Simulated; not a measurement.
Results of a calculation; reference values are marked as such.
Hs III, 106 electrons, occupied as [Rn] 5f14 6d5 7s1 (the NIST ground configuration). Level of theory: scalar-relativistic Kohn-Sham, r2SCAN, spin-polarised, spherical densities, finite nucleus; open shells are filled with parallel spins first (spin-orbit coupling, left out, can overturn this in heavy ions); meta-GGA in the generalised Kohn-Sham scheme; Fermi nuclear charge, rms radius 5.97 fm (estimated from 0.836 A^(1/3) + 0.57 fm); hard spherical wall at 6 bohr (a radial shooting solver on a logarithmic mesh with Libxc functionals).

Radial electron density D(r) = 4 pi r^2 rho(r):

```
   r/bohr * D(r) (the largest magnitude, 223, reaches the edge; | marks zero)
 0.002095 |                         *
 0.002817 |                               *
 0.003817 |                                     *
 0.005132 |                                        *
 0.006955 |                                        *
 0.009426 |                                     *
  0.01267 |                                  *
  0.01718 |                                     *
  0.02309 |                                              *
   0.0313 |                                                      *
  0.04208 |                                                  *
  0.05703 |                                           *
  0.07667 |                                                 *
   0.1039 |                                                     *
   0.1408 |                                       *
   0.1893 |                                      *
   0.2566 |                                       *
    0.345 |                     *
   0.4676 |               *
   0.6286 |              *
   0.8519 |        *
    1.145 |    *
    1.552 | *
    2.104 |*
    2.829 *
    3.833 *
    5.154 *
```

D(r) has 5 maxima, at r = 0.00583, 0.0331, 0.0952, 0.226, 0.523 bohr, and minima at 0.0131, 0.0584, 0.164, 0.435 bohr, inside which lie 1.78, 10.54, 30.35, 62.76 electrons.

Run time: the run behind this took 0.25 s (wall time) on one thread (processor not recorded).
